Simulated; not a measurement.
`[SiH3]C[Se][SiH3]` + `CSCS` → `CSCS[SiH3]` + `C[Se][SiH3]`  (ligand exchange at the Si–C bond)

Calculated with an electronic-structure code (gas phase, PBE0-D4/def2-TZVP geometries, no zero-point term in ΔE). CCSD(T)/CBS is the MP2 limit (def2-TZVPP, def2-QZVPP) plus CCSD(T) − MP2 in def2-TZVPP, frozen cores. DFT in def2-TZVPP. For Se outer-core shells are correlated without core-valence functions, which leaves a few kJ/mol of doubt a bond. Scalar relativity is left out up to krypton. One conformer a species, not always the lowest.

Q: Is it downhill or uphill in electronic energy at CCSD(T)/CBS, and by how much? (Best estimate.)

A: The calculation gave: Downhill: ΔE = -61.7 kJ/mol.

Q: What do these levels give: PBE-D4, PBE0-D4, PBE, r2SCAN, HF/def2-TZVPP, MP2/def2-TZVPP, CCSD/def2-TZVPP, CCSD(T)/def2-TZVPP, MP2/def2-QZVPP, SCS-MP2/def2-QZVPP, HF/CBS(def2), MP2/CBS(def2)? (Best estimate.)

A: The calculation gave: PBE-D4 -65.0, PBE0-D4 -65.4, PBE -63.3, r2SCAN -66.0, HF/def2-TZVPP -60.0, MP2/def2-TZVPP -63.8, CCSD/def2-TZVPP -58.5, CCSD(T)/def2-TZVPP -59.7, MP2/def2-QZVPP -64.7, SCS-MP2/def2-QZVPP -62.3, HF/CBS(def2) -59.4, MP2/CBS(def2) -65.8 kJ/mol.

Largest T1 diagnostic among the species: 0.011.

Wall-clock times of runs on species here (9 to 13 atoms): PBE-D4/def2-TZVPP single point (4 runs), 2.7 to 5.5 s each; PBE0-D4/def2-TZVP vibrational analysis (3 runs), 3.1 to 4 min each. They ran on 2 to 4 threads of AMD EPYC 7B13 or Arm Neoverse V1 (where recorded). Some hosts were shared, so the times are rough. The program was a development build.
